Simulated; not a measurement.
Q: Fl23+, configuration [Hg] 5f(5/2: 5, 7/2: 5) 6p(1/2: 1, 3/2: 0) (not the ground configuration). Calculated with a radial shooting solver on a logarithmic mesh with Libxc functionals: Dirac Kohn-Sham, PBE, spin-unpolarised, spherical densities, finite nucleus; Fermi nuclear charge, rms radius 6.1 fm (estimated from 0.836 A^(1/3) + 0.57 fm). Some entries of the table are withheld. Estimate them.

orbital  occ.  eigenvalue (eV)  <1/r> (bohr^-1)  r(max) (bohr)
1s1/2       2        -201461.7            194.8       0.005021
2s1/2       2        -41724.19            52.58        0.03342
2p1/2       2        -40773.58            53.63        0.02144
2p3/2       4        -28759.48            29.38        0.03384
3s1/2       2        -11616.85            18.30        0.09660
3p1/2       2        -11129.16            18.45        0.08751
3p3/2       4        -8214.526            12.01         0.1115
3d3/2       4        -7429.054            11.90        0.08410
3d5/2       6        -6942.818            10.99        0.08988
4s1/2       2        -3721.517            7.763         0.2141
4p1/2       2        -3477.664            7.720         0.2080
4p3/2       4        -2640.035            5.535         0.2515
4d3/2       4        -2256.539              (1)            (2)
4d5/2       6        -2123.720              (3)            (4)
4f5/2       6        -1621.889            4.832         0.2023
4f7/2       8        -1582.448            4.710         0.2069
5s1/2       2        -1356.415            3.617         0.4242
5p1/2       2        -1244.950            3.530         0.4267
5p3/2       4        -995.3896            2.698         0.5056
5d3/2       4        -829.8593            2.519         0.5186
5d5/2       6        -793.5003            2.391         0.5396
6s1/2       2        -623.3719              (5)         0.7979
5f5/2       5        -592.6455            2.115         0.5630
5f7/2       5        -583.7111            2.072         0.5730
6p1/2       1        -576.2179            1.736         0.8221
6p3/2       0        -497.1432            1.421         0.9558

A: 
(1) 4d3/2 <1/r> (bohr^-1): 5.368
(2) 4d3/2 r(max) (bohr): 0.2374
(3) 4d5/2 <1/r> (bohr^-1): 5.040
(4) 4d5/2 r(max) (bohr): 0.2484
(5) 6s1/2 <1/r> (bohr^-1): 1.806

The calculation behind this took 0.14 s of wall time on one thread (processor not recorded).
